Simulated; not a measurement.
**Molecular dynamics of H6O4SiTi**

input.yaml

```yaml
crystal:
  periodic: [false, false, false]
  atoms:
    - { symbol: Ti, position_ang: [-0.222205, -0.163, -0.122582] }
    - { symbol: O, position_ang: [-0.90288, -0.579175, 1.507858] }
    - { symbol: Si, position_ang: [-1.318439, -0.385933, 3.117069] }
    - { symbol: H, position_ang: [-2.480791, -1.286725, 3.445087] }
    - { symbol: H, position_ang: [-0.161965, -0.75589, 4.008798] }
    - { symbol: H, position_ang: [-1.71565, 1.040162, 3.394178] }
    - { symbol: O, position_ang: [1.577801, -0.034344, -0.04128] }
    - { symbol: H, position_ang: [2.208482, -0.753746, -0.222408] }
    - { symbol: O, position_ang: [-0.849725, 1.438913, -0.671584] }
    - { symbol: H, position_ang: [-1.655912, 1.595557, -1.194457] }
    - { symbol: O, position_ang: [-0.720136, -1.474473, -1.247409] }
    - { symbol: H, position_ang: [-1.25378, -2.270546, -1.083171] }
basis:
  gaussian: { orbitals: def2-SVP }
hamiltonian:
  xc: pbe
md:
  timestep: 0.5
  n_steps: 150
  ensemble: nve
  temperature: 500.0
  initial_velocities: maxwell_boltzmann
  seed: 218503
```

Run as:

```bash
$ dft run input.yaml --threads 4 --pin off --max-ram 5120MiB --backend cpu --events-out ev --progress --plain --runs-dir out
```

It starts from a relaxed structure.

Output, in part (one step line in 6, the closing report, with atoms numbered from 0):

```
md step     0: t =     0.00 fs  T =   500.0 K  F+E_penalty+E_count = -39255.31063878 eV  E_kin = 0.646300 eV  conserved = -39254.66433878 eV  (32 SCF iters)
md step     6: t =     3.00 fs  T =   435.3 K  F+E_penalty+E_count = -39255.22574643 eV  E_kin = 0.562671 eV  conserved = -39254.66307496 eV  (32 SCF iters)
md step    12: t =     6.00 fs  T =   383.6 K  F+E_penalty+E_count = -39255.15902234 eV  E_kin = 0.495858 eV  conserved = -39254.66316483 eV  (32 SCF iters)
md step    18: t =     9.00 fs  T =   343.1 K  F+E_penalty+E_count = -39255.10760321 eV  E_kin = 0.443487 eV  conserved = -39254.66411590 eV  (32 SCF iters)
md step    24: t =    12.00 fs  T =   279.4 K  F+E_penalty+E_count = -39255.02422414 eV  E_kin = 0.361184 eV  conserved = -39254.66304060 eV  (32 SCF iters)
md step    30: t =    15.00 fs  T =   279.4 K  F+E_penalty+E_count = -39255.02401509 eV  E_kin = 0.361098 eV  conserved = -39254.66291659 eV  (32 SCF iters)
md step    36: t =    18.00 fs  T =   306.0 K  F+E_penalty+E_count = -39255.05963011 eV  E_kin = 0.395527 eV  conserved = -39254.66410343 eV  (33 SCF iters)
md step    42: t =    21.00 fs  T =   282.8 K  F+E_penalty+E_count = -39255.02888845 eV  E_kin = 0.365537 eV  conserved = -39254.66335182 eV  (32 SCF iters)
md step    48: t =    24.00 fs  T =   261.7 K  F+E_penalty+E_count = -39255.00097289 eV  E_kin = 0.338231 eV  conserved = -39254.66274172 eV  (32 SCF iters)
md step    54: t =    27.00 fs  T =   265.3 K  F+E_penalty+E_count = -39255.00681756 eV  E_kin = 0.342933 eV  conserved = -39254.66388429 eV  (33 SCF iters)
md step    60: t =    30.00 fs  T =   240.1 K  F+E_penalty+E_count = -39254.97400122 eV  E_kin = 0.310408 eV  conserved = -39254.66359276 eV  (33 SCF iters)
md step    66: t =    33.00 fs  T =   208.3 K  F+E_penalty+E_count = -39254.93186384 eV  E_kin = 0.269214 eV  conserved = -39254.66265033 eV  (33 SCF iters)
md step    72: t =    36.00 fs  T =   228.0 K  F+E_penalty+E_count = -39254.95835467 eV  E_kin = 0.294715 eV  conserved = -39254.66364000 eV  (33 SCF iters)
md step    78: t =    39.00 fs  T =   241.9 K  F+E_penalty+E_count = -39254.97657186 eV  E_kin = 0.312700 eV  conserved = -39254.66387141 eV  (34 SCF iters)
md step    84: t =    42.00 fs  T =   229.8 K  F+E_penalty+E_count = -39254.95983666 eV  E_kin = 0.297026 eV  conserved = -39254.66281023 eV  (33 SCF iters)
md step    90: t =    45.00 fs  T =   255.4 K  F+E_penalty+E_count = -39254.99355198 eV  E_kin = 0.330121 eV  conserved = -39254.66343122 eV  (32 SCF iters)
md step    96: t =    48.00 fs  T =   275.1 K  F+E_penalty+E_count = -39255.01963936 eV  E_kin = 0.355535 eV  conserved = -39254.66410414 eV  (33 SCF iters)
md step   102: t =    51.00 fs  T =   246.7 K  F+E_penalty+E_count = -39254.98197777 eV  E_kin = 0.318869 eV  conserved = -39254.66310837 eV  (32 SCF iters)
md step   108: t =    54.00 fs  T =   235.3 K  F+E_penalty+E_count = -39254.96728535 eV  E_kin = 0.304121 eV  conserved = -39254.66316425 eV  (33 SCF iters)
md step   114: t =    57.00 fs  T =   245.5 K  F+E_penalty+E_count = -39254.98147925 eV  E_kin = 0.317381 eV  conserved = -39254.66409803 eV  (33 SCF iters)
md step   120: t =    60.00 fs  T =   236.6 K  F+E_penalty+E_count = -39254.96913892 eV  E_kin = 0.305771 eV  conserved = -39254.66336827 eV  (33 SCF iters)
md step   126: t =    63.00 fs  T =   254.1 K  F+E_penalty+E_count = -39254.99137609 eV  E_kin = 0.328443 eV  conserved = -39254.66293287 eV  (32 SCF iters)
md step   132: t =    66.00 fs  T =   320.4 K  F+E_penalty+E_count = -39255.07823374 eV  E_kin = 0.414200 eV  conserved = -39254.66403352 eV  (33 SCF iters)
md step   138: t =    69.00 fs  T =   348.7 K  F+E_penalty+E_count = -39255.11456245 eV  E_kin = 0.450785 eV  conserved = -39254.66377728 eV  (32 SCF iters)
md step   144: t =    72.00 fs  T =   326.0 K  F+E_penalty+E_count = -39255.08432251 eV  E_kin = 0.421412 eV  conserved = -39254.66291096 eV  (32 SCF iters)
md step   150: t =    75.00 fs  T =   327.3 K  F+E_penalty+E_count = -39255.08691685 eV  E_kin = 0.423102 eV  conserved = -39254.66381520 eV  (32 SCF iters)
Total energy: -39255.08701534 eV, -1442.5978397600 hartree
Atom 0 at    -0.251787    -0.121335    -0.094270 Å, force     0.367333    -1.964043    -0.027848 eV/Å
Atom 1 at    -0.949734    -0.143004     1.605607 Å, force     0.107132    -0.018068    -0.140489 eV/Å
Atom 2 at    -1.283150    -0.544783     3.191857 Å, force     0.146459    -0.152965     0.274165 eV/Å
Atom 3 at    -1.798134    -1.952047     3.301498 Å, force    -0.011395    -0.071474    -0.088531 eV/Å
Atom 4 at    -0.083887    -0.432405     4.111295 Å, force     0.065820    -0.005159    -0.253112 eV/Å
Atom 5 at    -2.303949     0.353412     3.812351 Å, force    -0.215006     0.204905    -0.116438 eV/Å
Atom 6 at     1.564980    -0.209438    -0.083635 Å, force     0.122912     0.346635     0.382620 eV/Å
Atom 7 at     2.175850     0.444679     0.325759 Å, force    -0.342901    -0.305401    -0.235401 eV/Å
Atom 8 at    -0.737266     1.262255    -0.988530 Å, force    -0.645955     1.890122    -0.782440 eV/Å
Atom 9 at    -1.279485     2.002681    -1.321792 Å, force     0.204906    -0.257965     0.167026 eV/Å
Atom 10 at    -0.794753    -1.492920    -1.186898 Å, force     0.394910     0.198584     1.648241 eV/Å
Atom 11 at    -1.001975    -1.447278    -2.118329 Å, force    -0.194213     0.134829    -0.827794 eV/Å
Dipole moment:    -0.098666     0.581942    -0.321901 e Å
```

The run went to its last step. The conserved energy stayed within 0.15 meV per atom of its start (net change 0.044 meV per atom), so the integration is sound. Over the second half the temperature averaged 0.54 of the 500 K drawn at the start: a run that starts near a minimum puts about half its kinetic energy into the potential. A run of 0.075 ps of so small a system gives no equilibrium averages.

The same pairs are bonded in the first frame and the last. Pairs count as bonded within 1.25 times the sum of covalent radii (0.12 Å more for H–H).

Last frame:

```xyz
12
Properties=species:S:1:pos:R:3
Ti -0.252 -0.121 -0.094
O -0.950 -0.143 1.606
Si -1.283 -0.545 3.192
H -1.798 -1.952 3.301
H -0.084 -0.432 4.111
H -2.304 0.353 3.812
O 1.565 -0.209 -0.084
H 2.176 0.445 0.326
O -0.737 1.262 -0.989
H -1.280 2.003 -1.322
O -0.795 -1.493 -1.187
H -1.002 -1.447 -2.118
```

The run took 7.6 min on 4 threads of Arm Neoverse N1 (shared host), peak memory 0.22 GiB.
